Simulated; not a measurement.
## A relaxation, step by step

CH₉AlAsN, closed shell, PBE0-D4/def2-TZVP. Settings:

```yaml
hamiltonian: {xc: pbe0, dispersion: d4}
relax: {f_tol: 0.005, max_steps: 200}
```

Start, a step off a saddle point along its unstable mode:

```xyz
13
angstrom
Al -0.3635 0.4954 1.4042
N 0.6435 -0.6486 0.1794
C -0.0320 -1.7517 -0.5039
H -1.8654 0.0196 1.5906
H 0.5827 1.0545 2.5407
H 0.6568 0.2915 -0.5435
As -0.1263 2.0474 -0.6583
H 1.5391 -0.9567 0.5565
H -0.9496 -1.3736 -0.9551
H -0.3167 -2.5775 0.1511
H 0.5996 -2.1509 -1.2979
H 0.7727 3.2238 -0.7472
H -1.1407 2.3268 -1.7165
```

```
step  energy less the last (meV)  largest force component (eV/Å)
   1                      1236.2                           1.451
   3                       511.9                           1.052
   5                       164.0                           0.683
   7                        67.6                           0.292
   9                        23.3                           0.114
  11                        16.6                           0.055
  13                         9.9                           0.149
  15                         5.8                           0.048
  17                         2.3                           0.085
  19                         1.3                           0.046
  21                         0.7                           0.021
  23                         0.4                           0.024
  25                         0.2                           0.027
  27                         0.1                           0.020
  29                         0.0                           0.003
  31                         0.0                           0.003
```

Step 27, positions (Å) and forces (eV/Å):

| atom | x | y | z | Fx | Fy | Fz |
| --- | --- | --- | --- | --- | --- | --- |
| Al1 | -0.116 | 0.823 | 1.007 | 0.000 | 0.001 | -0.002 |
| N2 | 0.781 | -0.876 | 0.297 | -0.011 | -0.001 | 0.006 |
| C3 | -0.042 | -1.648 | -0.648 | 0.000 | 0.000 | -0.014 |
| H4 | -1.447 | 0.165 | 1.605 | 0.000 | 0.001 | 0.001 |
| H5 | 1.033 | 1.311 | 2.011 | 0.001 | 0.000 | 0.000 |
| H6 | 1.659 | -0.609 | -0.139 | 0.005 | -0.001 | -0.003 |
| As7 | -0.282 | 2.093 | -1.110 | -0.010 | 0.020 | 0.012 |
| H8 | 1.024 | -1.449 | 1.101 | 0.005 | 0.000 | 0.001 |
| H9 | -0.253 | -1.024 | -1.516 | 0.000 | -0.002 | 0.009 |
| H10 | -0.986 | -1.897 | -0.164 | 0.003 | -0.001 | -0.003 |
| H11 | 0.456 | -2.563 | -0.975 | -0.003 | 0.002 | 0.004 |
| H12 | -0.032 | 3.427 | -0.427 | 0.000 | -0.013 | -0.009 |
| H13 | -1.793 | 2.246 | -1.042 | 0.010 | -0.005 | -0.002 |

Last step (31):

Al1  (-0.106, 0.826, 1.011)
N2  (0.780, -0.878, 0.299)
C3  (-0.046, -1.642, -0.650)
H4  (-1.439, 0.175, 1.615)
H5  (1.048, 1.310, 2.010)
H6  (1.660, -0.616, -0.136)
As7  (-0.265, 2.099, -1.104)
H8  (1.018, -1.454, 1.101)
H9  (-0.250, -1.016, -1.518)
H10  (-0.994, -1.884, -0.170)
H11  (0.444, -2.562, -0.975)
H12  (-0.069, 3.436, -0.411)
H13  (-1.781, 2.207, -1.069)
(Å)

Hardware: 8 CPU threads of a Oxide Virtual Turin-like, shared host. Wall time 52 s; peak host memory 0.65 GiB.
